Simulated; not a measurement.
# Molecular dynamics of F₃H₃Si₂

Input file:

```yaml
crystal:
  periodic: [false, false, false]
  atoms:
    - { symbol: Si, position_ang: [0.000275, -6.0e-06, -0.002598] }
    - { symbol: Si, position_ang: [0.000173, 1.3e-05, 2.288242] }
    - { symbol: H, position_ang: [-1.340197, -0.219575, 2.813335] }
    - { symbol: H, position_ang: [0.860279, -1.050759, 2.814204] }
    - { symbol: H, position_ang: [0.480026, 1.270361, 2.814078] }
    - { symbol: F, position_ang: [1.511761, 0.167238, -0.657683] }
    - { symbol: F, position_ang: [-0.900239, 1.225278, -0.65792] }
    - { symbol: F, position_ang: [-0.610477, -1.39255, -0.657958] }
basis:
  gaussian: { orbitals: STO-3G }
hamiltonian:
  xc: pbe
md:
  timestep: 0.25
  n_steps: 300
  ensemble: nve
  temperature: 1500.0
  initial_velocities: maxwell_boltzmann
  seed: 819272
```

Run as:

```bash
$ dft run input.yaml --threads 1 --pin off --max-ram 2048MiB --backend cpu --events-out ev --progress --plain --runs-dir out
```

It starts from a relaxed structure.

Output, in part (step lines, the closing report, with atoms numbered from 0):

```
md step     0: t =     0.00 fs  T =  1500.0 K  F+E_penalty+E_count = -23638.55275598 eV  E_kin = 1.163340 eV  conserved = -23637.38941599 eV  (21 SCF iters)
md step     1: t =     0.25 fs  T =  1495.4 K  F+E_penalty+E_count = -23638.54914095 eV  E_kin = 1.159758 eV  conserved = -23637.38938318 eV  (24 SCF iters)
md step     2: t =     0.50 fs  T =  1482.2 K  F+E_penalty+E_count = -23638.53888364 eV  E_kin = 1.149550 eV  conserved = -23637.38933334 eV  (25 SCF iters)
md step     3: t =     0.75 fs  T =  1461.4 K  F+E_penalty+E_count = -23638.52269447 eV  E_kin = 1.133423 eV  conserved = -23637.38927129 eV  (24 SCF iters)
md step     4: t =     1.00 fs  T =  1434.2 K  F+E_penalty+E_count = -23638.50148879 eV  E_kin = 1.112288 eV  conserved = -23637.38920117 eV  (24 SCF iters)
md step     5: t =     1.25 fs  T =  1401.8 K  F+E_penalty+E_count = -23638.47631785 eV  E_kin = 1.087190 eV  conserved = -23637.38912801 eV  (20 SCF iters)
md step     6: t =     1.50 fs  T =  1365.8 K  F+E_penalty+E_count = -23638.44830079 eV  E_kin = 1.059246 eV  conserved = -23637.38905484 eV  (20 SCF iters)
md step     7: t =     1.75 fs  T =  1327.5 K  F+E_penalty+E_count = -23638.41856908 eV  E_kin = 1.029585 eV  conserved = -23637.38898438 eV  (20 SCF iters)
[... lines left out ...]
md step   297: t =    74.25 fs  T =   887.5 K  F+E_penalty+E_count = -23638.07708037 eV  E_kin = 0.688290 eV  conserved = -23637.38879036 eV  (21 SCF iters)
md step   298: t =    74.50 fs  T =   870.3 K  F+E_penalty+E_count = -23638.06371741 eV  E_kin = 0.674959 eV  conserved = -23637.38875807 eV  (21 SCF iters)
md step   299: t =    74.75 fs  T =   857.7 K  F+E_penalty+E_count = -23638.05398294 eV  E_kin = 0.665233 eV  conserved = -23637.38874996 eV  (21 SCF iters)
md step   300: t =    75.00 fs  T =   850.0 K  F+E_penalty+E_count = -23638.04801101 eV  E_kin = 0.659244 eV  conserved = -23637.38876736 eV  (24 SCF iters)
Total energy: -23638.04802733 eV, -868.6822425600 hartree
Atom 0 at    -0.102832    -0.028602     0.072217 Å, force     2.286775     0.308827    -1.549406 eV/Å
Atom 1 at     0.118249     0.042580     2.367691 Å, force     0.143921    -1.881539    -1.354081 eV/Å
Atom 2 at    -1.067382    -0.554612     2.830538 Å, force    -1.084097    -0.554487     0.738972 eV/Å
Atom 3 at     1.235225    -0.607232     3.034856 Å, force     0.141946    -0.051044    -0.302042 eV/Å
Atom 4 at     0.079902     1.361286     2.727623 Å, force     0.013286     2.488066     0.766824 eV/Å
Atom 5 at     1.448564     0.110228    -0.603147 Å, force    -0.675610     0.054612     0.620198 eV/Å
Atom 6 at    -0.884148     1.174191    -0.767524 Å, force    -0.320861     0.291017     0.590782 eV/Å
Atom 7 at    -0.598638    -1.315685    -0.838970 Å, force    -0.505359    -0.655453     0.488752 eV/Å
Dipole moment:    -0.064831    -0.021904     0.352804 e Å
```

The steps, from the saved trajectory:

```
time (fs)  T (K)  potential energy less start (eV)  conserved less start (meV/atom)
        0   1500                             0.000                             0.00
      2.5   1213                             0.223                             0.08
        5   1060                             0.342                             0.07
      7.5   1003                             0.385                             0.02
       10    681                             0.636                             0.11
     12.5    914                             0.455                             0.01
       15    804                             0.540                             0.07
     17.5    761                             0.574                             0.07
       20    850                             0.504                             0.01
     22.5    484                             0.789                             0.10
       25    546                             0.740                             0.02
     27.5    416                             0.841                             0.07
       30    351                             0.891                             0.09
     32.5    628                             0.676                             0.02
       35    511                             0.768                             0.08
     37.5    569                             0.722                             0.04
       40    518                             0.762                             0.05
     42.5    292                             0.938                             0.09
       45    444                             0.820                             0.05
     47.5    463                             0.805                             0.06
       50    612                             0.689                             0.07
     52.5    915                             0.454                             0.03
       55    898                             0.467                             0.08
     57.5   1049                             0.350                             0.05
       60   1017                             0.375                             0.04
     62.5    859                             0.498                             0.08
       65    971                             0.411                             0.03
     67.5    862                             0.495                             0.08
       70    962                             0.418                             0.06
     72.5   1046                             0.353                             0.02
       75    850                             0.505                             0.08
```

All steps were run. The conserved energy stayed within 0.12 meV per atom of its start (net change 0.081 meV per atom), so the integration is sound. Over the second half the temperature averaged 0.52 of the 1500 K drawn at the start: a run that starts near a minimum puts about half its kinetic energy into the potential. A run of 0.075 ps of so small a system gives no equilibrium averages. Limits of this set-up: minimal basis.

The same pairs are bonded in the first frame and the last. Pairs count as bonded within 1.25 times the sum of covalent radii (0.12 Å more for H–H).

Last frame:

```xyz
8
Properties=species:S:1:pos:R:3
Si -0.103 -0.029 0.072
Si 0.118 0.043 2.368
H -1.067 -0.555 2.830
H 1.235 -0.607 3.035
H 0.080 1.361 2.728
F 1.449 0.110 -0.603
F -0.884 1.174 -0.767
F -0.599 -1.316 -0.839
```

Run time: 5.9 min on 1 thread of Intel(R) Xeon(R) Platinum 8488C (Sapphire Rapids), on a shared host, peak memory 0.11 GiB.
